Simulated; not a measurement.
W3+, configuration [Kr] 4d10 4f14 5s2 5p5.75 5d3 6d0.25 (fractional occupations, a model configuration).

Method: Dirac Kohn-Sham, XLYP, spin-unpolarised, spherical densities, point nucleus; open shells fill j = l - 1/2 first; computed with a radial shooting solver on a logarithmic mesh with Libxc functionals.

Energy parts (hartree):
part                       energy
total                 -16165.4854
kinetic                18218.8884
electron-nucleus      -40302.0983
Hartree                 6243.8139
exchange-correlation    -326.0893

Orbitals (lengths in bohr, moments of r in powers of bohr; r(max) is where P^2 peaks; r(90%) holds 90 % of the orbital's charge):
| orbital | occ. | eigenvalue (hartree) | r(max) | <r^4> | <1/r> | r(90%) |
|---|---|---|---|---|---|---|
| 1s1/2 | 2 | -2551.981 | 0.01145 | 5.813e-07 | 87.14 | 0.0334 |
| 2s1/2 | 2 | -441.1075 | 0.06585 | 0.00008700 | 21.20 | 0.120 |
| 2p1/2 | 2 | -421.8411 | 0.04895 | 0.00005242 | 21.16 | 0.106 |
| 2p3/2 | 4 | -372.1021 | 0.05579 | 0.00007639 | 17.77 | 0.116 |
| 3s1/2 | 2 | -102.4533 | 0.1855 | 0.003216 | 7.780 | 0.295 |
| 3p1/2 | 2 | -93.88116 | 0.1737 | 0.002840 | 7.693 | 0.287 |
| 3p3/2 | 4 | -83.12612 | 0.1877 | 0.003753 | 6.817 | 0.307 |
| 3d3/2 | 4 | -68.70704 | 0.1470 | 0.002548 | 6.711 | 0.280 |
| 3d5/2 | 6 | -66.36838 | 0.1509 | 0.002774 | 6.505 | 0.286 |
| 4s1/2 | 2 | -22.03325 | 0.4210 | 0.07569 | 3.269 | 0.646 |
| 4p1/2 | 2 | -18.48005 | 0.4208 | 0.08278 | 3.158 | 0.662 |
| 4p3/2 | 4 | -15.98652 | 0.4503 | 0.1096 | 2.853 | 0.709 |
| 4d3/2 | 4 | -10.15507 | 0.4470 | 0.1411 | 2.638 | 0.757 |
| 4d5/2 | 6 | -9.69575 | 0.4564 | 0.1542 | 2.565 | 0.774 |
| 4f5/2 | 6 | -2.39963 | 0.4260 | 0.4776 | 2.103 | 0.996 |
| 4f7/2 | 8 | -2.31718 | 0.4310 | 0.5127 | 2.073 | 1.01 |
| 5s1/2 | 2 | -4.02699 | 0.9617 | 2.356 | 1.270 | 1.53 |
| 5p1/2 | 2 | -2.96699 | 1.030 | 3.573 | 1.144 | 1.70 |
| 5p3/2 | 3.75 | -2.59646 | 1.113 | 4.932 | 1.039 | 1.84 |
| 5d3/2 | 3 | -1.21682 | 1.408 | 19.67 | 0.7489 | 2.61 |
| 5d5/2 | 0 | -1.18089 | 1.445 | 21.75 | 0.7276 | 2.68 |
| 6s1/2 | 0 | -1.08600 | 2.363 | 80.13 | 0.4938 | 3.69 |
| 6p1/2 | 0 | -0.84613 | 2.724 | 143.3 | 0.4259 | 4.27 |
| 6p3/2 | 0 | -0.79107 | 2.917 | 181.5 | 0.3994 | 4.53 |
| 6d3/2 | 0.25 | -0.48924 | 4.095 | 682.9 | 0.2963 | 6.33 |
| 6d5/2 | 0 | -0.48236 | 4.168 | 723.2 | 0.2924 | 6.42 |

The highest occupied level is 6d3/2 at -13.313 eV. The configuration is held as typed, so some empty levels lie below it. Summed over all electrons, <r^2> = 40.40 bohr^2, which gives a Langevin (diamagnetic) susceptibility term of -32 x 10^-6 cm^3/mol.

The calculation behind this took 0.23 s (wall time) on one thread (processor not recorded).
